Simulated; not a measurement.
Consider the redistribution: `[CH3][AlH][SiH2][SbH2]` + `NBO` → `[CH3][AlH][BH]O` + `N[SiH2][SbH2]`.

Gas-phase electronic energies from the program, PBE0-D4/def2-TZVP geometries. CCSD(T)/CBS adds triple-zeta CCSD(T) − MP2 to the extrapolated MP2 energy (def2 sets, frozen cores). This one scheme is used for every species. DFT in def2-TZVPP. Elements past krypton have def2 core potentials. For Sb outer-core shells are correlated without core-valence functions, which leaves a few kJ/mol of doubt a bond. Each species was taken in one conformer, which may not be the lowest.

```
             level  ΔE (eV)
            B97M-V     1.75
          PBE-QIDH     1.69
         CAM-B3LYP     1.50
     HF/def2-TZVPP     1.31
CCSD(T)/def2-TZVPP     1.60
    MP2/def2-QZVPP     1.64
SCS-MP2/def2-QZVPP     1.52
     MP2/CBS(def2)     1.64
```

(1) What does CCSD(T)/CBS give? (Best estimate.)

Largest T1 diagnostic among the species: 0.014.

Results:

(1) The calculation gave: +1.61 eV. The listed levels differ from it by 0.14, 0.08, -0.11, -0.30, -0.01, 0.03, -0.09, 0.03 eV.

The D4 term adds +0.07 eV with B3LYP and +0.04 eV with PBE0; it sums over pairs of atoms, weighted by their polarisabilities, and B3LYP, whose exchange is more repulsive, gets the larger term. In def2-TZVPP, CCSD(T) changes the Hartree–Fock value by +0.29 eV (the triples alone add +0.06 eV) and MP2 changes it by +0.32 eV.

B3LYP here is the variant with VWN-RPA as its local correlation; programs differ in this.

CCSD(T)/CBS has its own doubt, a few kJ/mol and more with outer-core shells, so smaller differences from it don't rank the levels.

Wall times of runs on species here (7 to 12 atoms): PBE0-D4/def2-TZVPP single point (4 runs), 1.8 to 4.4 s each; B97M-V/def2-TZVPP single point (4 runs), 3.8 to 13 s each; PBE0-D4/def2-TZVP relaxation (4 runs), 15 s to 4.4 min each; PBE0-D4/def2-TZVP vibrational analysis (4 runs), 62 s to 3.7 min each. They ran on 2 to 4 threads of Arm Neoverse V1 (where recorded). Some hosts were shared with other jobs. The program was a development build.
